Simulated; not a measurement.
Reactions of `[CH3][AlH][SiH2]S`.

Computed with an electronic-structure code on PBE0-D4/def2-TZVP structures; ΔE is electronic, products minus reactants. CBS: MP2 limit from def2 TZ/QZ plus the TZ coupled-cluster correction, frozen cores. This one scheme is used for every species. Elements past krypton have def2 core potentials. For Sn outer-core shells are correlated without core-valence functions, which leaves a few kJ/mol of doubt a bond. One conformer a species, not always the lowest.

Q: Order these by ΔE at CCSD(T)/CBS, lowest first. (Best estimate.)
A. `[CH3][AlH][SiH2]S` + `CS[S][SnH3]` → `[CH3][AlH][SiH2][SnH3]` + `CSSS`
B. `[CH3][AlH][SiH2]S` + CH₃SH → `CS[SiH2]S` + `[CH3][AlH2]`
C. `[CH3][AlH][SiH2]S` + `C=CCN` → `NC[SiH2]S` + `C=[CH][AlH][CH3]`
D. `[CH3][AlH][SiH2]S` + `CC(N)CN` → `[NH2][AlH][SiH2]S` + `CC(C)CN`
E. `[CH3][AlH][SiH2]S` + `OC1([SiH2]F)BC1` → `[CH3][AlH][C]1(O)BC1` + `F[SiH2][SiH2]S`

A: D (-125.0 kJ/mol), B (-60.5 kJ/mol), C (-25.4 kJ/mol), E (+7.5 kJ/mol), A (+99.0 kJ/mol).

Largest T1 diagnostic: 0.014, for `[CH3][AlH][C]1(O)BC1`.

Wall times of runs on species here: PBE0-D4/def2-TZVP vibrational analysis (11 runs), 7.5 s to 4.1 min each. They ran on 2 to 4 threads of various AMD EPYC, Arm Neoverse and Intel Xeon processors (where recorded). Some shared hosts; development build.
